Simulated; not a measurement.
Born–Oppenheimer molecular dynamics of Cl2H2OSn (6 atoms, charge 0, multiplicity 1). It starts from a relaxed structure.

All numbers below come from RKS B3LYP/def2-SVP.

```yaml
ensemble: NVE (velocity Verlet)
time_step: 0.5 fs
steps_asked: 150
starting_velocities_drawn_for: 300 K
seed: 90414
```

First frame:

```xyz
6
Properties=species:S:1:pos:R:3
Sn -0.158 0.080 -0.064
O -0.466 0.211 1.883
H -0.139 -0.559 2.371
Cl 2.153 -0.175 -0.457
H -0.782 1.490 -0.787
Cl -1.199 -1.874 -0.874
```

**Question.** What does the run give?

**Answer.** All steps were run.

```json
{"steps done": "150", "time covered": "75 fs", "mean temperature over the second half": "82 K", "spread of the potential energy over the second half": "3.1 meV per atom", "mean potential energy of the second half above the start": "18.9 meV per atom"}
```

The conserved energy stayed within 0.29 meV per atom of its start (net change 0.024 meV per atom), so the integration is sound. A run of 0.075 ps of so small a system gives no equilibrium averages.

**Question.** What happens to the structure?

**Answer.** The same pairs are bonded in the first frame and the last. Pairs count as bonded within 1.25 times the sum of covalent radii (0.12 Å more for H–H). Another seed would give other details.

**Question.** How do temperature and energy run in time?

**Answer.** 
| time (fs) | T (K) | potential energy less start (eV) | conserved less start (meV/atom) |
| --- | --- | --- | --- |
| 0.0 | 300 | 0.000 | 0.00 |
| 2.5 | 197 | 0.055 | 0.25 |
| 5.0 | 271 | 0.015 | 0.01 |
| 7.5 | 216 | 0.044 | 0.17 |
| 10.0 | 210 | 0.047 | 0.17 |
| 12.5 | 211 | 0.047 | 0.12 |
| 15.0 | 159 | 0.075 | 0.25 |
| 17.5 | 239 | 0.032 | 0.00 |
| 20.0 | 133 | 0.088 | 0.25 |
| 22.5 | 212 | 0.046 | 0.01 |
| 25.0 | 163 | 0.072 | 0.17 |
| 27.5 | 155 | 0.076 | 0.17 |
| 30.0 | 159 | 0.074 | 0.12 |
| 32.5 | 103 | 0.104 | 0.25 |
| 35.0 | 171 | 0.067 | 0.00 |
| 37.5 | 54 | 0.129 | 0.26 |
| 40.0 | 127 | 0.090 | 0.02 |
| 42.5 | 80 | 0.114 | 0.15 |
| 45.0 | 64 | 0.123 | 0.18 |
| 47.5 | 92 | 0.108 | 0.10 |
| 50.0 | 42 | 0.135 | 0.27 |
| 52.5 | 128 | 0.089 | 0.01 |
| 55.0 | 31 | 0.141 | 0.25 |
| 57.5 | 112 | 0.097 | 0.02 |
| 60.0 | 81 | 0.114 | 0.13 |
| 62.5 | 54 | 0.129 | 0.19 |
| 65.0 | 91 | 0.108 | 0.09 |
| 67.5 | 40 | 0.136 | 0.27 |
| 70.0 | 129 | 0.089 | 0.02 |
| 72.5 | 45 | 0.133 | 0.25 |
| 75.0 | 144 | 0.081 | 0.02 |

The run took 10 min on 1 thread of Arm Neoverse V1, on a shared host, peak memory 0.19 GiB.
